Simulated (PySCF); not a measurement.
Identify the unknown among the candidates.

All candidates are C6H9N.

- UV, first state: lowest singlet excitation: 4.46 eV (278 nm, f = 0.003) [TDDFT wB97X-D/def2-SVPD]
- Polarisability: 77.3 au [wB97X-D/def2-SVPD]
- Dipole: 2.68 D [wB97X-D/def2-SVPD]
- UV, strongest line: among the 8 lowest singlet transitions: S4 at 7.19 eV (172 nm, f = 0.178) [TDDFT wB97X-D/def2-SVPD]
- Triplet: lowest triplet excitation (Tamm–Dancoff): 3.27 eV [TDA wB97X-D/def2-SVPD]
- Rotational structure: rotational constants A, B, C: 4.767, 1.938, 1.545 GHz [GFN2-xTB]

Electronic properties: PySCF, gas phase, density fitting. Levels stand in brackets. Isolated species at its GFN2-xTB geometry (one conformer only).

Question: Which candidate is it?
A. `C#C[C@@H]1CCCN1`
B. `[H]/N=C/C(C=C)C=C`
C. `[H]/N=C\C(=C)C1CC1`

Answer: C. It is `[H]/N=C\C(=C)C1CC1`. Numbering: `[H]/[N:4]=[CH:3]\[C:2](=[CH2:1])[CH:5]1[CH2:6][CH2:7]1`. Its formula, C6H9N, gives 3 degrees of unsaturation: 1 ring and 2 π bonds in the structure found. By its constants the optimised geometry is an asymmetric top.

The others, at the same levels:
- `[H]/N=C/C(C=C)C=C` fails: its computed lowest singlet excitation is 5.12 eV (242 nm, f = 0.010) (against 4.46 eV), lowest triplet excitation (Tamm–Dancoff) is 4.40 eV (against 3.27 eV) and static isotropic polarisability is 80.6 au (against 77.3 au).
- `C#C[C@@H]1CCCN1` fails: its computed lowest singlet excitation is 6.43 eV (193 nm, f = 0.014) (against 4.46 eV), lowest triplet excitation (Tamm–Dancoff) is 5.56 eV (against 3.27 eV) and static isotropic polarisability is 73.3 au (against 77.3 au).

Each candidate is one conformer, not necessarily the lowest. Dipoles, sizes and rotational constants follow the conformer. The torsions of the flexible species, by atom-mapped SMILES:
- `[H]/[N:4]=[CH:3]\[C:2](=[CH2:1])[CH:5]1[CH2:6][CH2:7]1`: C1–C2–C3–N4 -3°, C1–C2–C5–C6 -143°
- `[H]/[N:7]=[CH:6]/[CH:3]([CH:2]=[CH2:1])[CH:4]=[CH2:5]`: C1–C2–C3–C4 -119°, C2–C3–C4–C5 119°, C2–C3–C6–N7 59°

The conformers of `C#C[C@@H]1CCCN1` aren't listed.

Timing: 3 timed runs behind this (TDDFT wB97X-D/def2-SVPD; inputs of 16 atoms) took 36 to 60 s of wall time each, on one thread (processor not recorded).
